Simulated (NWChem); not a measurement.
Molecule: BNH4OCl2; SMILES of its parts N.OB(Cl)Cl

```xyz
9

B     -0.3115     0.0002     0.1645
Cl     0.7920     1.4882    -0.0203
Cl     0.6711    -1.5784     0.0774
O     -1.2644     0.0698     1.1806
H     -0.8576     0.0714     2.0513
N     -1.2002    -0.0069    -1.1876
H     -1.8252    -0.8163    -1.1785
H     -0.5976    -0.0579    -2.0101
H     -1.7565     0.8501    -1.2321
```
Atoms are numbered in this order, from 1.

Level: PBE0/def2-SVP (NWChem), optimised geometry, unscaled harmonic frequencies. 

| frequency (cm⁻¹) | IR intensity (km/mol) |
|---|---|
| 128 | 1.5 |
| 193 | 18.6 |
| 221 | 7.1 |
| 283 | 91.5 |
| 312 | 9.6 |
| 377 | 27.2 |
| 379 | 28.1 |
| 522 | 15.2 |
| 661 | 135.0 |
| 749 | 72.8 |
| 868 | 20.7 |
| 965 | 264.0 |
| 1081 | 236.1 |
| 1222 | 261.7 |
| 1321 | 218.8 |
| 1594 | 28.5 |
| 1596 | 23.2 |
| 3475 | 23.2 |
| 3601 | 60.9 |
| 3620 | 76.8 |
| 3939 | 99.0 |

```json
{
  "zero_point_energy": "38.7 kcal/mol",
  "thermal correction to the enthalpy at 298.15 K (with zero-point energy)": "43.5 kcal/mol",
  "heat capacity Cv": "22.5 cal/(mol K)",
  "entropy at 298.15 K and 1 atm (symmetry number 1)": "81.2 cal/(mol K)",
  "dipole_moment": "5.15 D"
}
```

Rigid rotor and harmonic oscillator.
